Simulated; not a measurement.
Values are calculated unless marked as measured or tabulated.
All-electron atom: Am in [Rn] 5f7 7s2. Code: a radial shooting solver on a logarithmic mesh with Libxc functionals. Model: scalar-relativistic Kohn-Sham, PBE, spin-polarised, spherical densities, point nucleus; open shells are filled with parallel spins first (spin-orbit coupling, left out, can overturn this in heavy ions).

Local quantities along the radius. ELF = 1/(1 + alpha^2) is the electron localisation function; alpha = (tau - tau_W)/tau_unif compares the Pauli kinetic energy density with that of the uniform gas (summed over spins). tau is taken from the large components.

```
   r/bohr * ELF (the largest magnitude, 1, reaches the edge; | marks zero)
 0.001036 |                                                      *
 0.001226 |                                                      *
  0.00145 |                                                      *
 0.001715 |                                                      *
 0.002029 |                                                      *
   0.0024 |                                                      *
 0.002839 |                                                      *
 0.003359 |                                                      *
 0.003973 |                                                      *
   0.0047 |                                                      *
  0.00556 |                                                     *
 0.006577 |                                                    *
  0.00778 |                                                   *
 0.009203 |                                               *
  0.01089 |                                        *
  0.01288 |                              *
  0.01523 |                     *
  0.01802 |                 *
  0.02132 |                   *
  0.02522 |                          *
  0.02983 |                                  *
  0.03529 |                                       *
  0.04174 |                                        *
  0.04938 |                                   *
  0.05841 |                         *
   0.0691 |                  *
  0.08174 |                     *
  0.09669 |                               *
   0.1144 |                                     *
   0.1353 |                                    *
   0.1601 |                         *
   0.1893 |                *
    0.224 |                       *
   0.2649 |                                   *
   0.3134 |                                      *
   0.3708 |                                *
   0.4386 |                   *
   0.5188 |                 *
   0.6137 |                            *
    0.726 |                                  *
   0.8588 |                              *
    1.016 |                        *
    1.202 |                       *
    1.422 |                           *
    1.682 |                              *
    1.989 |                         *
    2.353 |                *
    2.784 |         *
    3.293 |        *
    3.895 |                 *
    4.608 |                                 *
    5.451 |                                             *
    6.448 |                                                *
    7.628 |                                                *
    9.023 |                                            *
    10.67 |                               *
    12.63 |          *
```

On this mesh the ELF has minima near r = 0.018, 0.069, 0.19, 0.52, 1.2, 3.3 bohr, which separate the shells, and maxima near 0.042 (0.74), 0.11 (0.70), 0.31 (0.71), 0.73 (0.64), 1.7 (0.55), 6.4 (0.89).

Time and hardware: the run behind this took 0.44 s on one thread (processor not recorded).
